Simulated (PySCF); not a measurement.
# A survey of ²⁹Si NMR shifts

PySCF 2.14.0 with density-fitted response routines calculation with geometry: GFN2-xTB and shielding tensors at PBE0/pcSseg-1 (GIAO); no solvent, a single conformation, fast rotation and ring inversion assumed for equivalent nuclei, no relativistic terms.

Shieldings were converted by a linear fit to measured shifts: ²⁹Si: δ = 279.94 − 0.822σ (rms 8.9 ppm, 72 shifts, 25.8 ppm with the 6 outliers that the fit left out vs TMS, solution or neat liquid). Occasional misses reach two or three times the rms, and more in compound classes unlike the fitted ones.

(1) Give the ²⁹Si shifts of `C1CC[SiH2]CC1`, `F[Si]([SiH3])([SiH3])N[SiH3]`, `C#CC(=O)/C(Cl)=C/[SiH2]C`.

(2) Order these by ²⁹Si shift, lowest first.
A. C[C@@H](CF)[Si@]1(C)C[C@H](F)C1
B. [SiH3]C/P=P/N1CCCC1
C. CCC1C[SiH2]C1

## Answers

(1) 
```
                                     compound                                       environment  δ (ppm)
                                C1CC[SiH2]CC1  silicon bonded to 2 C, 2 H, in a 6-membered ring    -47.4
[F:1][Si:2]([SiH3:3])([SiH3:4])[NH:5][SiH3:6]                 Si2: silicon bonded to F, N, 2 Si     32.0
[F:1][Si:2]([SiH3:3])([SiH3:4])[NH:5][SiH3:6]                     Si6: silicon bonded to N, 3 H    -60.5
[F:1][Si:2]([SiH3:3])([SiH3:4])[NH:5][SiH3:6]             Si3/4: silicon bonded to Si, 3 H (×2)   -102.0
                     C#CC(=O)/C(Cl)=C/[SiH2]C                        silicon bonded to 2 C, 2 H    -51.6
```

(2) B (-60.1 ppm, silicon bonded to C, 3 H), C (-44.7 ppm, silicon bonded to 2 C, 2 H, in a 4-membered ring), A (-16.0 ppm, silicon bonded to 4 C, in a 4-membered ring).

Timing: 6 timed runs behind this (PBE0/pcSseg-1 NMR shielding; inputs of 16 to 24 atoms) took 20 s to 1.9 min of wall time each (median 54 s), on one thread of various Arm Neoverse and Intel Xeon processors (where recorded). Some hosts were shared with other jobs.
